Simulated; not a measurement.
Saddle point of C₅H₁₃BO, closed shell (C₅H₁₃BO ([CH3][B]([CH3])[O][CH]([CH3])[CH3]) → C₂H₇B ([CH3][BH][CH3]) + C₃H₆O (CC(C)=O); bonds formed: B1–H6; bonds broken: B1–O2, C3–H6), PBE0-D4/def2-TZVP structure:

B1  (0.569, -0.411, 0.773)
O2  (0.711, 0.252, -0.943)
C3  (-0.509, 0.479, -0.971)
C4  (-1.455, -0.506, -1.579)
C5  (-1.039, 1.837, -0.640)
H6  (-0.644, -0.267, 0.952)
C7  (1.459, 0.600, 1.606)
C8  (1.012, -1.920, 0.596)
H9  (-2.431, -0.484, -1.096)
H10  (-1.594, -0.214, -2.627)
H11  (-1.030, -1.506, -1.555)
H12  (-0.340, 2.374, -0.003)
H13  (-2.027, 1.788, -0.182)
H14  (-1.136, 2.384, -1.585)
H15  (1.114, 1.637, 1.584)
H16  (1.446, 0.288, 2.657)
H17  (2.502, 0.586, 1.276)
H18  (2.044, -1.999, 0.241)
H19  (0.967, -2.412, 1.575)
H20  (0.380, -2.506, -0.077)
(Å)

Energies are electronic, without zero-point energy. Barriers and step energies count from the start structure reached by relaxing down the imaginary mode; all methods use the PBE0-D4 structures, on which another method's saddle can fall below an end. Basis: def2-TZVPP, with def2-QZVPP for the basis limit; cores frozen in the correlated methods. B3LYP uses VWN-RPA correlation. Extrapolation: Hartree–Fock as exp(−7.88 √X), correlation as X^−2.97.

```
      method  barrier (kJ/mol)  step energy (kJ/mol)
       SPW92             211.3                 228.8
      PBE-D4             200.0                 188.2
     BLYP-D4             199.6                 173.6
   r2SCAN-D4             207.1                 192.8
      B97M-V             213.2                 189.1
     PBE0-D4             214.7                 200.3
    B3LYP-D4             213.0                 185.4
  r2SCAN0-D4             218.6                 202.7
    BHLYP-D4                 ?                 196.3
CAM-B3LYP-D4             224.4                 197.0
     wB97X-V                 ?                 195.0
     wB97M-V             215.6                 194.5
      B2PLYP             219.4                 189.2
    PBE-QIDH             224.3                 208.4
  RPA on PBE             218.9                 191.2
          HF             234.2                 174.9
         MP2                 ?                 202.7
        CCSD             226.8                 197.2
     CCSD(T)             219.8                 196.7
```

Question: Fill in the withheld barriers. (To be estimated.)

Answer: Computed: MP2 222.2; BHLYP-D4 227.3; wB97X-V 219.3 kJ/mol. Each is the energy of the saddle less that of the start structure, by the same method.

For comparison, the barrier by CCSD(T) at an estimated basis limit (MP2 extrapolated from triple and quadruple zeta, plus CCSD(T) − MP2 in triple zeta) is 222.9 kJ/mol.

The T1 diagnostic stays at or below 0.013.

Labels in which every atom is bracketed show which atoms are joined, not bond orders.

For scale, one of the runs: CCSD(T)/def2-TZVPP, 399 basis functions (an equivalent command: `dft run in.yaml --threads 2 --backend cuda`). The run took 52 s on 2 CPU threads and a share of one NVIDIA H100 (shared host), with 0.88 GiB of host memory at its peak.
